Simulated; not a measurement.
Reactions of C$_{2}$H$_{9}$BSSi (`BC[SiH2]SC`).

Calculated with an electronic-structure code (gas phase, PBE0-D4/def2-TZVP geometries, no zero-point term in ΔE). CCSD(T)/CBS is the MP2 limit (def2-TZVPP, def2-QZVPP) plus CCSD(T) − MP2 in def2-TZVPP, frozen cores. This one scheme is used for every species. DFT in def2-TZVPP. Elements past krypton have def2 core potentials. For In, Se, Sn, Ti outer-core shells are correlated without core-valence functions, which leaves a few kJ/mol of doubt a bond. Scalar relativity is left out up to krypton. Each species was taken in one conformer, which may not be the lowest. Close contacts that the SMILES don't draw, and that count in the energies: S···B 2.10 Å in `BC[SiH2]SC`.

```
                                                                            reaction  CCSD(T)/CBS(def2) (kcal/mol)
                                                     `BC[SiH2]SC` → `BC` + `CS[SiH]`                          41.7
                                        `BC[SiH2]SC` + H₂Se → `CS[SiH2][SeH]` + `BC`                         -11.8
               `BC[SiH2]SC` + `C[SiH](F)B[SiH3]` → `B[SiH](C)B[SiH3]` + `CS[SiH2]CF`                             ?
  `BC[SiH2]SC` + `[OH][In]([SH])[O][SiH3]` → `C[O][In]([SH])[O][SiH3]` + `BC[SiH2]S`                          12.9
                                 `BC[SiH2]SC` + `CBN(C)C` → `BN(C)BC` + `CC[SiH2]SC`                         -23.9
                                                         `BC[SiH2]SC` → `BCSC[SiH3]`                          30.3
             `BC[SiH2]SC` + `[CH3][SnH2][SiH3]` → `[BH2][SnH2][SiH3]` + `CC[SiH2]SC`                          15.2
                                   `BC[SiH2]SC` + silanol → `CS[SiH2]O[SiH3]` + `BC`                             ?
                                             `BC[SiH2]SC` + CH₄ → `CC[SiH2]SC` + BH₃                             ?
`BC[SiH2]SC` + `[OH][Ti]([OH])([Cl])[Cl]` → `BC[SiH2]O` + `C[S][Ti]([OH])([Cl])[Cl]`                          -2.4
```

Q: Fill in the missing values. (Best estimate.)

A: The calculation gave: `BC[SiH2]SC` + `C[SiH](F)B[SiH3]` → `B[SiH](C)B[SiH3]` + `CS[SiH2]CF`: +69.2 kcal/mol; `BC[SiH2]SC` + silanol → `CS[SiH2]O[SiH3]` + `BC`: -24.1 kcal/mol; `BC[SiH2]SC` + CH₄ → `CC[SiH2]SC` + BH₃: +20.0 kcal/mol.

Largest T1 diagnostic: 0.025, for `C[S][Ti]([OH])([Cl])[Cl]`, so its coupled-cluster energy is less sure.

Wall times of runs on species here (3 to 15 atoms): PBE0-D4/def2-TZVPP single point (24 runs), 0.25 to 12 s each on 2 to 4 threads, plus one NVIDIA H100 GPU for 3 of the runs; MP2/def2-QZVPP single point (20 runs), 4.3 to 36 s each on 2 to 4 threads, plus one NVIDIA H100 GPU for 4 of the runs; PBE0-D4/def2-TZVP relaxation (24 runs), 0.85 s to 3.6 min each on 2 to 4 threads, plus one NVIDIA H100 GPU for 4 of the runs; PBE0-D4/def2-TZVP vibrational analysis (17 runs), 1.7 s to 3.4 min each on 2 to 4 threads, plus one NVIDIA H100 GPU for 2 of the runs. They ran on various AMD EPYC, Arm Neoverse and Intel Xeon processors (where recorded). Some hosts and some GPUs were shared, so the times are rough. The program was a development build.
